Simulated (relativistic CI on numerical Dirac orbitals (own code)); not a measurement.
# Radial parameters of Fr3+

These numbers are calculated, not measured: Dirac-Coulomb-Breit CI, KLI orbitals optimised for each configuration, a model potential for QED, valence Slater integrals scaled by 0.85, P86 correlation energy added to each configuration (own radial code, finite nucleus).

Slater integrals F^k, G^k are unscaled and averaged over j, outside the closed core [Xe] 4f14 5d10; ζ comes from projecting the Hamiltonian with its Breit term on Σ l·s of the shell.

- 6s2 6p4: F^2(6p,6p) = 51828, ζ(6p) = 29542 cm⁻¹; <r>(6p) = 2.084, <r^2>(6p) = 4.865 (bohr units).
- 6s2 6p3 6d: F^2(6p,6p) = 52263, ζ(6p) = 30623, F^2(6p,6d) = 36712, G^1(6p,6d) = 38568, G^3(6p,6d) = 24577, ζ(6d) = 1301.2 cm⁻¹; <r>(6p) = 2.064, <r^2>(6p) = 4.776, <r>(6d) = 2.962, <r^2>(6d) = 9.862 (bohr units).
- 6s 6p5: G^1(6s,6p) = 65166, ζ(6p) = 29258 cm⁻¹; <r>(6s) = 1.714, <r^2>(6s) = 3.278, <r>(6p) = 2.075, <r^2>(6p) = 4.828 (bohr units).

In this model ζ of a weakly bound d, f or g electron outside closed shells comes out too small, for d by up to a factor of two or three and at times with the wrong sign; that of an outer p electron is too small as well.

For a near-neutral ion this model can misplace configurations by up to about 10,000 cm⁻¹ (more where the count of f electrons changes) and terms by 10 to 25 % of their spread. Rates follow the energies as ν³ (E1, M1) or ν⁵ (E2), so they and the lifetimes can be off by large factors. The fine structure of a lone outer electron comes out too small, for d and f at times inverted, and misplaced configurations move strength between like terms.

Averages of the first 10 configurations, taken without configuration mixing, which lowers the lowest level and can move excited configurations by several eV; other configurations of the list can lie among them:

```json
{"Configuration": "6s2 6p4", "Parity": "even", "States": "15", "Average energy above the lowest level (eV)": "4.7"}
{"Configuration": "6s2 6p3 6d", "Parity": "odd", "States": "200", "Average energy above the lowest level (eV)": "23.5"}
{"Configuration": "6s 6p5", "Parity": "odd", "States": "12", "Average energy above the lowest level (eV)": "24.0"}
{"Configuration": "6p6", "Parity": "even", "States": "1", "Average energy above the lowest level (eV)": "45.9"}
{"Configuration": "6s2 6p3 6f", "Parity": "even", "States": "280", "Average energy above the lowest level (eV)": "35.6"}
{"Configuration": "6s2 6p3 7s", "Parity": "odd", "States": "40", "Average energy above the lowest level (eV)": "24.1"}
{"Configuration": "6s2 6p3 5f", "Parity": "even", "States": "280", "Average energy above the lowest level (eV)": "27.0"}
{"Configuration": "6s 6p4 6d", "Parity": "even", "States": "300", "Average energy above the lowest level (eV)": "42.3"}
{"Configuration": "6s2 6p3 7p", "Parity": "even", "States": "120", "Average energy above the lowest level (eV)": "28.8"}
{"Configuration": "6s2 6p3 8s", "Parity": "odd", "States": "40", "Average energy above the lowest level (eV)": "34.3"}
```

Cost: the calculation behind this took 4.8 s (wall time) on one thread of Arm Neoverse N1. The host was shared, so the time is rough.
